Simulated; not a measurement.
`[CH3][In]([F])[SeH]` at its PBE0-D4/def2-TZVP geometry, where that method's forces vanish. Total charge 0; spin multiplicity 1. In takes the def2 core potential.

```xyz
8

C    -0.6739    0.8583   -1.1870
In    0.1909   -0.2084    0.4394
F     0.0150    0.6364    2.2023
Se    1.4277   -2.3471    0.7312
H    -0.4136    0.3938   -2.1362
H    -1.7569    0.8630   -1.0630
H    -0.3090    1.8848   -1.1602
H     1.5198   -2.0807    2.1735
```

Problem. What forces (eV/Å) does PBE-D4/def2-TZVPP give on these atoms? (An estimate is asked.)

Solution. The calculation gave: 
```
C1  -0.034  0.044 -0.066
In2  0.016 -0.115 -0.293
F3  -0.047  0.219  0.451
Se4  0.121 -0.285 -0.229
H5   0.059 -0.102 -0.172
H6  -0.203 -0.009  0.038
H7   0.079  0.191  0.018
H8   0.011  0.056  0.254
```

Wall times of runs on this molecule (8 atoms): PBE-D4/def2-TZVPP single point, 2.4 s; PBE0-D4/def2-TZVP vibrational analysis, 1.9 min. They ran on 4 threads (processor not recorded). The program was a development build.
